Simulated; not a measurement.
Program: an electronic-structure code.

Input file:

```yaml
crystal:
  periodic: [false, false, false]
  atoms:
    - { symbol: Si, position_ang: [-0.225942, 0.566789, -0.334804] }
    - { symbol: H, position_ang: [-0.459823, 1.092783, 1.037131] }
    - { symbol: Si, position_ang: [2.080068, 0.665503, -0.864698] }
    - { symbol: H, position_ang: [2.38365, -0.192564, -2.040252] }
    - { symbol: H, position_ang: [2.483864, 2.057205, -1.203455] }
    - { symbol: H, position_ang: [2.912665, 0.208239, 0.275974] }
    - { symbol: "N", position_ang: [-1.038055, 1.459515, -1.574358] }
    - { symbol: H, position_ang: [-2.03747, 1.536564, -1.593715] }
    - { symbol: H, position_ang: [-0.607978, 2.250245, -2.013553] }
    - { symbol: "N", position_ang: [-0.765691, -1.075377, -0.242397] }
    - { symbol: H, position_ang: [-1.49868, -1.331446, 0.390862] }
    - { symbol: H, position_ang: [-0.778362, -1.657754, -1.0583] }
    - { symbol: Si, position_ang: [1.161539, -3.294949, 1.749394] }
    - { symbol: H, position_ang: [-0.199287, -3.829267, 1.514681] }
    - { symbol: H, position_ang: [1.868422, -3.121596, 0.461797] }
    - { symbol: H, position_ang: [1.911934, -4.269942, 2.578662] }
    - { symbol: H, position_ang: [1.084748, -2.009446, 2.476332] }
basis:
  gaussian: { orbitals: def2-SVP }
hamiltonian:
  xc: hf
neb:
  order_check: false
  images: 7
  f_tol: 0.05
  max_iterations: 8
  final_atoms:
    - { symbol: Si, position_ang: [0.18755388, -0.7817775, -0.5752309] }
    - { symbol: H, position_ang: [0.21883282, 1.08706237, 2.94591176] }
    - { symbol: Si, position_ang: [2.25034579, 0.24781175, -1.15292811] }
    - { symbol: H, position_ang: [3.08390171, -0.68703979, -1.9540952] }
    - { symbol: H, position_ang: [2.00353497, 1.46157239, -1.9806462] }
    - { symbol: H, position_ang: [3.03277549, 0.65990185, 0.04096331] }
    - { symbol: "N", position_ang: [-0.70922091, 0.45333831, 0.24938948] }
    - { symbol: H, position_ang: [-1.6221837, 0.25860175, 0.61666059] }
    - { symbol: H, position_ang: [-0.63687787, 1.41546259, -0.02175807] }
    - { symbol: "N", position_ang: [-0.63041568, -1.43342042, -1.95979614] }
    - { symbol: H, position_ang: [-0.60996194, -2.40869984, -2.18299947] }
    - { symbol: H, position_ang: [-0.85333482, -0.87953164, -2.76431718] }
    - { symbol: Si, position_ang: [0.49685124, -2.60100163, 0.91540533] }
    - { symbol: H, position_ang: [-0.78359289, -2.93032675, 1.59659045] }
    - { symbol: H, position_ang: [0.95272789, -3.81520544, 0.18604012] }
    - { symbol: H, position_ang: [1.50884065, -2.27428806, 1.95145576] }
    - { symbol: H, position_ang: [0.38582538, 1.28204207, 3.64865547] }
  initial_path: idpp
  optimiser: quickmin
```

Command:

```bash
$ dft run input.yaml --threads 4 --pin off --max-ram 5120MiB --backend cpu --events-out ev --progress --plain --runs-dir out
```

Problem. Does this input run?

Solution. The input was rejected before any iteration.

```
Error: YAML parse error: error: line 49 column 14: unknown variant `quickmin`, expected one of quadratic_models, fire, lbfgs
  --> <input>:49:14
   |
47 |     - { symbol: H, position_ang: [0.38582538, 1.28204207, 3.64865547] }
48 |   initial_path: idpp
49 |   optimiser: quickmin
   |              ^ unknown variant `quickmin`, expected one of quadratic_models, fire, lbfgs
```

Cost: the run behind this (17 atoms in its input) lasted 0.02 s of wall time on 4 threads of Arm Neoverse V1. The host was shared, so the time is rough. The program was a development build.
